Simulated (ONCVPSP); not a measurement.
# oxygen (O): ONCV pseudisation with PBE, scalar-relativistic reference atom.

Input for ONCVPSP 4.0.1:

```
# ATOM AND REFERENCE CONFIGURATION
# atsym  z   nc   nv     iexc    psfile
  O 8.00    1    2        4      upf
#
#   n    l    f
    1    0    2.00
    2    0    1.50
    2    1    4.50
#
# PSEUDOPOTENTIAL AND OPTIMIZATION
# lmax
    2
#
#   l,   rc,      ep,       ncon, nbas, qcut
    0    0.80    0.00    4    6    7.30
    1    1.25    0.00    3    7   10.00
    2    1.10    0.22    5    8    8.60
#
# LOCAL POTENTIAL
# lloc, lpopt,  rc(5),   dvloc0
    4    4    0.70    1.00
#
# VANDERBILT-KLEINMAN-BYLANDER PROJECTORs
# l, nproj, debl
    0    2    3.20
    1    2    0.40
    2    2    3.80
#
# MODEL CORE CHARGE
# icmod, fcfact, rcfact
    0    0.00    0.00
#
# LOG DERIVATIVE ANALYSIS
# epsh1, epsh2, depsh
   -2.00    5.00    0.02
#
# OUTPUT GRID
# rlmax, drl
    6.00    0.01
#
# TEST CONFIGURATIONS
# ncnf
    4
# nvcnf
#   n    l    f
    2
    2    0    2.00
    2    1    4.00
#
    2
    2    0    2.00
    2    1    3.00
#
    2
    2    0    2.00
    2    1    2.00
#
    2
    2    0    2.00
    2    1    0.00
#
```

Command:

```bash
oncvpsp.x < O.dat > O.out
```

Resulting log (shortened: citation, most of the input echo, consistency checks and plot data are left out):

```
ONCVPSP  (Optimized Norm-Conservinng Vanderbilt PSeudopotential)
scalar-relativistic version 4.0.1

test_data: must have ncon+3 <= nbas <= ncon+5, l=   0
 for nproj=2
ERROR: test_data found   1 ERROR; stopping
```

The run stopped because the input breaks a rule of the program on the basis size: nbas must lie between ncon + 3 and ncon + 5.

The run took about 0.01 s on one core of a shared server CPU.
